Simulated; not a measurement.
All-electron atom: Sr2+ in [Ar] 3d10 4s1.75 4p6 5s0.25 (fractional occupations, a model configuration). Method: Dirac Kohn-Sham, XLYP, spin-unpolarised, spherical densities, finite nucleus; Fermi nuclear charge, rms radius 4.224 fm; computed with a radial shooting solver on a logarithmic mesh with Libxc functionals.

Normalised radial functions P(r) = r R(r) (large component), r in bohr:

```
   r/bohr * 4p1/2, o 4d3/2 (the largest magnitude, 0.911, reaches the edge; | marks zero, & curves that meet)
 0.001319                             &
 0.001759                             &
 0.002347                             &
  0.00313                             &
 0.004141                             &
 0.005524                             &
 0.007367                             &
 0.009826                             o*
  0.01311                             o*
  0.01748                             o *
  0.02331                             o *
  0.03109                             o   *
  0.04114                             o    *
  0.05487                             |o     *
  0.07319                             |o      *
  0.09761                             | o     *
   0.1302                             |   o *
   0.1736                             |*    o
   0.2316                      *      |      o
   0.3089                *            |       o
   0.4087                *            |      o
   0.5451                        *    |  o
   0.7271                          o  |        *
   0.9697                   o         |                     *
    1.293             o               |                          *
    1.725         o                   |                      *
    2.301          o                  |             *
    3.069              o              |     *
     4.06                    o        | *
    5.416                         o   *
    7.223                            o*
    9.634                             &
```

4p1/2: eigenvalue -38.640 eV, 2 radial nodes at r = 0.178, 0.604 bohr, <r> = 1.52 bohr, 90 % of the charge inside 2.26 bohr. 4d3/2 (empty): eigenvalue -14.363 eV, 1 radial node at r = 0.646 bohr, <r> = 2.41 bohr, 90 % of the charge inside 3.80 bohr.

Run time: the run behind this took 0.15 s (wall time) on one thread of Intel Xeon Platinum 8488C. The host was shared with other jobs.
